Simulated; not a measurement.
Program: an electronic-structure code. Geometries: PBE0-D4/def2-TZVP. ΔE: electronic, gas phase. CCSD(T)/CBS is the MP2 limit (def2-TZVPP, def2-QZVPP) plus CCSD(T) − MP2 in def2-TZVPP, frozen cores. This one scheme is used for every species. Functionals use def2-TZVPP. B3LYP here is the variant with VWN-RPA as its local correlation; programs differ in this. Scalar relativity is left out up to krypton. One conformer a species, not always the lowest.

`[CH3][Zn][F]` + CH₃SH → `C[S][Zn][F]` + CH₄  (ligand exchange at a Zn–C bond)

Q: Is it downhill or uphill in electronic energy at CCSD(T)/CBS, and by how much? (Best estimate.)

A: the program gave: Downhill: ΔE = -90.4 kJ/mol.

Q: What do these levels give: LDA (SPW92), B3LYP-D4, r2SCAN0-D4, CAM-B3LYP-D4, BLYP, r2SCAN, PBE0, r2SCAN0, CAM-B3LYP, CCSD/def2-SVP, CCSD/def2-TZVPP, CCSD/CBS(def2)? (Estimate.)

A: The calculation gave: LDA (SPW92) -76.9, B3LYP-D4 -87.6, r2SCAN0-D4 -91.2, CAM-B3LYP-D4 -84.4, BLYP -82.0, r2SCAN -88.7, PBE0 -86.4, r2SCAN0 -90.6, CAM-B3LYP -82.7, CCSD/def2-SVP -87.5, CCSD/def2-TZVPP -83.5, CCSD/CBS(def2) -91.1 kJ/mol.

Largest T1 diagnostic among the species: 0.016.

Leaving LDA and LC-ωPBE aside and taking each functional with its dispersion term where it has one, the values, not all of them listed here, spread over 9.5 kJ/mol, from BHLYP-D4 to PBE-D4. LDA lies +5.6 kJ/mol from PBE without D4. In def2-TZVPP, CCSD(T) changes the Hartree–Fock value by +18.7 kJ/mol (the triples alone add +0.7 kJ/mol) and MP2 by +18.4 kJ/mol.

Wall times of runs on species here (5 to 7 atoms): CCSD(T)/def2-SVP single point (2 runs), 0.2 s each; B3LYP-D4/def2-TZVPP single point (4 runs), 0.4 to 3.1 s each; CCSD(T)/def2-TZVPP single point (2 runs), 0.55 to 1.4 s each; PBE0-D4/def2-TZVP vibrational analysis (4 runs), 1.7 to 71 s each. They ran on 2 to 4 threads of Arm Neoverse V2 or Intel Xeon 6975P-C (where recorded). Some hosts were shared, so the times are rough. The program was a development build.
